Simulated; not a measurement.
Values are calculated unless marked as measured or tabulated.
Polarisability of the astatine ion At+, [Hg] 6p4, at imaginary frequency. Code: a radial shooting solver on a logarithmic mesh with Libxc functionals. Model: scalar-relativistic Kohn-Sham, PBE, spin-polarised, spherical densities, finite nucleus; open shells are filled with parallel spins first (spin-orbit coupling, left out, can overturn this in heavy ions); Fermi nuclear charge, rms radius 5.5391 fm. Response by self-consistent Sternheimer equations with the Hartree and adiabatic LDA kernel, the relativistic mass of each level held fixed and spin-orbit coupling left out.

| w (hartree) | alpha1(iw) (bohr^3) |
|---|---|
| 0.00266 | 24.64 |
| 0.0143 | 24.62 |
| 0.0360 | 24.49 |
| 0.0697 | 24.11 |
| 0.118 | 23.18 |
| 0.186 | 21.38 |
| 0.280 | 18.50 |
| 0.413 | 14.71 |
| 0.605 | 10.65 |
| 0.892 | 7.062 |
| 1.35 | 4.345 |
| 2.12 | 2.468 |
| 3.59 | 1.215 |
| 6.94 | 0.4531 |
| 17.5 | 0.1061 |

Static values: alpha1 = 24.64 bohr^3 (3.651 angstrom^3; uncoupled 39.82). C6 = 247.1, triple-dipole C9 = 4282 atomic units. One-pole (London) frequency 4 C6 / (3 alpha1^2) = 0.543 hartree, against 0.503 for minus the highest occupied eigenvalue.

Run time: the run behind this needed 1.8 s of wall time on one thread (processor not recorded).
